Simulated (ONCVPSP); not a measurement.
# Before and after: ONCV potential for francium

ONCVPSP 4.0.1 input, shortened (lines: element, Z, core and valence counts, functional; n l f; lmax; l rc ep ncon nbas qcut; lloc lpopt rc5 dvloc0; l nproj debl; icmod fcfact rcfact), PBE, scalar-relativistic:

```
  Fr 87.00   13    3        4      upf
    1    0    2.00
    2    0    2.00
    2    1    6.00
    3    0    2.00
    3    1    6.00
    3    2   10.00
    4    0    2.00
    4    1    6.00
    4    2   10.00
    4    3   14.00
    5    0    2.00
    5    1    6.00
    5    2   10.00
    6    0    2.00
    6    1    6.00
    7    0    1.00
    2
    0    2.60    0.00    3    6    5.10
    1    3.10    0.00    5    8    5.50
    2    2.45    0.34    4    7    3.40
    4    5    2.10    0.00
    0    2    0.80
    1    1    0.40
    2    1    0.70
    0    0.00    0.00
```

Change: local potential polynomial inside 1.90 bohr (lpopt 5, dvloc0 0 Ha).

Cutoffs: the cutoffs (Ha) at which the residual kinetic energy of the hardest occupied pseudo-wave falls to 1 and 0.1 mHa per electron; they do not see the model core or the augmentation charge, which bear on the density cutoff. Errors are all-electron minus pseudo energies relative to the spin-unpolarised reference configuration.

Task: How do hardness, ghosts and transferability respond?

Result: The potential gets neither clearly harder nor softer (8.6 Ha and 11 Ha → 8.6 Ha and 11 Ha); of the 4 tests that both files solve, the error grows in 1 and shrinks in 1 by more than 15 % and 0.3 meV (median size 3.9 → 4.6 meV); the range in which the s phases agree narrows (upper end 2.6 → 1.6); neither file shows a bound ghost.

| quantity | base | changed |
| --- | --- | --- |
| cutoff, loose | 8.6 Ha | 8.6 Ha |
| cutoff, tight | 11 Ha | 11 Ha |
| bound ghosts | none | none |
| GHOST(+) flags under 300 eV | s at 73.2 eV | s at 45.7 eV |
| error for 6s2 6p6 7s0, meV [ΔE 4.04 eV] | +0.3 | +0.3 |
| error for 6s2 6p6 7s0.5, meV [ΔE 1.53 eV] | 0.0 | 0.0 |
| error for 6s2 6p6 7s0 7p1, meV [ΔE 1.61 eV] | +7.5 | +9.5 |
| error for 6s2 6p5 7s1, meV [ΔE 16.28 eV] | -11 | -8.9 |
| s: phases at 2.63 bohr within 0.05 rad from the reference energy up to (Ha; the scan ends near 5) | 2.6 | 1.6 |
| p: phases at 3.15 bohr within 0.05 rad from the reference energy up to (Ha; the scan ends near 5) | 0.4 | 0.3 |
| d: phases at 2.48 bohr within 0.05 rad from the reference energy up to (Ha; the scan ends near 5) | 1.4 | 1.3 |

Time and hardware: two timed runs behind this needed 4.9 s of wall time each, on one thread (processor not recorded).
